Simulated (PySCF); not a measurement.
Isomers of C6H3FO2S, one GFN2-xTB conformer each. Single-point energies are computed at PBE0/pcSseg-1 (PySCF, gas phase, no added dispersion term), electronic only.

Task: Rank them by PBE0/pcSseg-1 energy, lowest first (kJ/mol).
A. `C#CC1=C(F)C=CS1(=O)=O`
B. `[O:1]=[CH:2][c:3]1[cH:4][s:5][c:6]([C:7](=[O:8])[F:9])[cH:10]1` with O1–C2–C3–C4 0°, S5–C6–C7–O8 180°

Result: B (0.0), A (531.0).

As drawn, the lower has an aromatic ring and a C=O bond, which the higher lacks; the higher has a C≡C bond, an S=O bond and a C=C bond outside aromatic rings, which the lower lacks. GFN2-xTB itself gives, in the same order: 0.0, 283.4. Both levels put the same isomer lowest.

Task: Which frontier levels, dipoles and rotational constants go with these structures?

Result: 
```json
{"SMILES": "O=Cc1csc(C(=O)F)c1", "HOMO (eV, PBE0/pcSseg-1)": "-8.09", "LUMO (eV)": "-2.73", "dipole (D)": "1.19", "A, B, C (MHz)": "2862, 672.1, 544.3"}
{"SMILES": "C#CC1=C(F)C=CS1(=O)=O", "HOMO (eV, PBE0/pcSseg-1)": "-7.46", "LUMO (eV)": "-3.00", "dipole (D)": "3.38", "A, B, C (MHz)": "1550, 1262, 802.3"}
```

Of two timed runs behind this (PBE0/pcSseg-1 NMR shielding; inputs of 13 atoms), the shorter took 29 s of wall time and the longer 36 s, on one thread of Arm Neoverse V1 or Arm Neoverse V2. The hosts were shared, so the times are rough.
